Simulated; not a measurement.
Results of a calculation; reference values are marked as such.
Fm XIII, 88 electrons, occupied as [Xe] 4f14 5d10 5f6 6s1 6p3 (not the ground configuration). Code: a radial shooting solver on a logarithmic mesh with Libxc functionals. Model: scalar-relativistic Kohn-Sham, r2SCAN, spin-polarised, spherical densities, finite nucleus; open shells are filled with parallel spins first (spin-orbit coupling, left out, can overturn this in heavy ions); meta-GGA in the generalised Kohn-Sham scheme; Fermi nuclear charge, rms radius 5.89 fm (estimated from 0.836 A^(1/3) + 0.57 fm).

Normalised radial functions P(r) = r R(r), r in bohr:

r,5p up,5d down
0.0008839,0.0066,0.0000
0.001021,0.0082,0.0000
0.001179,0.0103,0.0001
0.001351,0.0128,0.0001
0.00156,0.0160,0.0001
0.001802,0.0199,0.0002
0.002081,0.0249,0.0003
0.002403,0.0311,0.0004
0.002753,0.0382,0.0006
0.003179,0.0475,0.0009
0.003672,0.0589,0.0013
0.00424,0.0728,0.0019
0.004858,0.0887,0.0027
0.00561,0.1088,0.0040
0.006479,0.1327,0.0058
0.007483,0.1609,0.0083
0.008642,0.1934,0.0119
0.009901,0.2282,0.0167
0.01143,0.2688,0.0238
0.01321,0.3123,0.0336
0.01525,0.3566,0.0472
0.01747,0.3964,0.0644
0.02018,0.4321,0.0887
0.0233,0.4555,0.1205
0.02691,0.4593,0.1612
0.03108,0.4355,0.2119
0.03561,0.3804,0.2690
0.04113,0.2821,0.3379
0.0475,0.1411,0.4118
0.05485,-0.0367,0.4838
0.06284,-0.2241,0.5405
0.07258,-0.4171,0.5745
0.08382,-0.5672,0.5651
0.0968,-0.6317,0.4953
0.1118,-0.5733,0.3531
0.1281,-0.3893,0.1519
0.1479,-0.0739,-0.1155
0.1708,0.3085,-0.4019
0.1973,0.6621,-0.6502
0.226,0.8680,-0.7901
0.261,0.8613,-0.7825
0.3015,0.5876,-0.5857
0.3482,0.0904,-0.2150
0.4021,-0.5124,0.2662
0.4606,-1.0379,0.7335
0.532,-1.4129,1.1374
0.6144,-1.5253,1.3651
0.7096,-1.3870,1.3847
0.8129,-1.1047,1.2359
0.9388,-0.7558,0.9673
1.084,-0.4479,0.6670
1.252,-0.2281,0.4034
1.446,-0.0983,0.2117
1.657,-0.0374,0.0997
1.913,-0.0109,0.0378
2.21,-0.0025,0.0117
2.552,-0.0004,0.0029
2.924,-0.0001,0.0006
3.377,0.0000,0.0001
3.9,0.0000,0.0000

5p up: eigenvalue -505.13 eV, 3 radial nodes at r = 0.0533, 0.152, 0.356 bohr, <r> = 0.638 bohr, 90 % of the charge inside 0.903 bohr. 5d down: eigenvalue -345.76 eV, 2 radial nodes at r = 0.139, 0.372 bohr, <r> = 0.717 bohr, 90 % of the charge inside 1.03 bohr.

Run time: the run behind this took 0.19 s of wall time on one thread (processor not recorded).
